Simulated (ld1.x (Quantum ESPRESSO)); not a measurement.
**Pseudopotential generation for rubidium: ultrasoft, LDA (PZ), scalar-relativistic.**

rubidium, ultrasoft, made with ld1.x (Quantum ESPRESSO) 7.5 (LDA (PZ), scalar-relativistic). Core [Ar] 3d10, reference 4s2 4p6 4d0 5s0 5p1. Waves: 4s (bound): rcut 2.30, rcutus 2.80 bohr; 5s (bound, empty): rcut 2.30, rcutus 2.80 bohr; 4p (bound): rcut 2.30, rcutus 2.75 bohr; 5p (bound): rcut 2.30, rcutus 2.75 bohr; 4d (bound, empty): rcut 3.35, rcutus 4.50 bohr; 4d channel at 1.45 Ry: rcut 3.35, rcutus 4.50 bohr. Local part: all-electron potential smoothed inside 4.25 bohr (lloc = -2). Core correction: a·sin(br)/r model core inside 1.85 bohr. Augmentation charge: built from norm-conserving waves at rcut, not smoothed further.

All-electron outer shells of the reference configuration (LDA (PZ), scalar-relativistic, ld1.x):

```
shell  level (eV)  outermost node (bohr)  outermost maximum (bohr)
   3p     -226.00                   0.19                      0.44
   3d     -105.69                      –                      0.39
   4s      -33.43                   0.62                      1.25
   4p      -17.47                   0.64                      1.42
   5s       -3.05                   1.78                      4.11
   5p       -1.37                   2.18                      6.06
   4d       -0.68                   0.70                      4.55
```

Problem. Is a potential produced?

Solution. No. ld1.x (Quantum ESPRESSO) 7.5 stopped with "run_pseudo: Errors in PS-KS equation": the pseudo-atom solver did not find the valence states with the expected number of nodes, which is the usual sign of a ghost state. Before that it printed "Warning: n=1, l=0 expected 0 nodes, found 1".

The run behind this lasted 1.7 s of wall time on one thread (processor not recorded).
